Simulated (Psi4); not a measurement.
Psi4 was given this input:
```
memory 2 GB

molecule {
0 1
  C     1.52061639    0.69110205   -0.00537013
  C     0.01160357    0.83116525    0.00317706
  S    -0.76180616   -0.83788851    0.00077464
  H    -2.02039087   -0.40414507    0.00913826
  H    -0.33041049    1.34965505    0.89884698
  H    -0.33986788    1.35660473   -0.88474809
  H     1.98452811    1.67524859   -0.00399531
  H     1.85553895    0.14418625    0.87317856
  H     1.84618103    0.15106283   -0.89165625
}

set basis 6-31g*

energy('m06-2x')
print_variables()
```

Task: Predict the dipole moment from M06-2X/6-31G* in Psi4.

Result: 1.82 D

Task: What nuclear repulsion energy does M06-2X/6-31G* give?

Result: 107.4567 Eh

Task: Estimate the number of basis functions that M06-2X/6-31G* returns for this input.

Result: 61
